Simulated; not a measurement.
Program: an electronic-structure code. Geometries: PBE0-D4/def2-TZVP. ΔE: electronic, gas phase. CBS: MP2 limit from def2 TZ/QZ plus the TZ coupled-cluster correction, frozen cores. This one scheme is used for every species. DFT in def2-TZVPP. For Ga outer-core shells are correlated without core-valence functions, which leaves a few kJ/mol of doubt a bond. Scalar relativity is left out up to krypton. Each species was taken in one conformer, which may not be the lowest. Close contacts that the SMILES don't draw, and that count in the energies: Ga···Cl 2.78 Å in `Cl[SiH2][CH2][GaH2]`.

Consider the formal exchange of groups at a C–N bond: `N[CH2][GaH2]` + `[SiH3]Cl` → `Cl[SiH2][CH2][GaH2]` + NH₃.

```csv
level,ΔE (kJ/mol)
PBE-D4,-128.3
r2SCAN-D4,-134.1
PBE0-D4,-130.0
PBE,-121.4
HF/def2-TZVPP,-103.7
MP2/def2-TZVPP,-137.8
MP2/CBS(def2),-139.5
CCSD/CBS(def2),-127.3
```

(1) What does CCSD(T)/CBS give? (Estimate.)

Largest T1 diagnostic among the species: 0.011.

Results:

(1) Computed: -131.8 kJ/mol. The listed levels differ from it by 3.5, -2.3, 1.8, 10.4, 28.1, -6.0, -7.7, 4.5 kJ/mol.

The D4 term adds −11.4 kJ/mol with B3LYP and −6.2 kJ/mol with PBE0; it sums over pairs of atoms, weighted by their polarisabilities, and B3LYP, whose exchange is more repulsive, gets the larger term. In def2-TZVPP, CCSD(T) changes the Hartree–Fock value by −26.4 kJ/mol (the triples alone add −4.5 kJ/mol) and MP2 changes it by −34.1 kJ/mol.

CCSD(T)/CBS has its own doubt, a few kJ/mol and more with outer-core shells, so smaller differences from it don't rank the levels.

B3LYP here is the variant with VWN-RPA as its local correlation; programs differ in this.

Wall times of runs on species here (4 to 10 atoms): PBE-D4/def2-TZVPP single point (4 runs), 1.1 to 2.7 s each on 2 to 4 threads; r2SCAN-D4/def2-TZVPP single point (4 runs), 1.4 to 6 s each on 2 to 4 threads; PBE0-D4/def2-TZVP relaxation (4 runs), 2.4 to 28 s each on 2 to 4 threads; PBE0-D4/def2-TZVP vibrational analysis (3 runs), 7.5 to 60 s each on 2 threads. They ran on various AMD EPYC, Arm Neoverse and Intel Xeon processors (where recorded). Some hosts were shared, and the program was a development build.
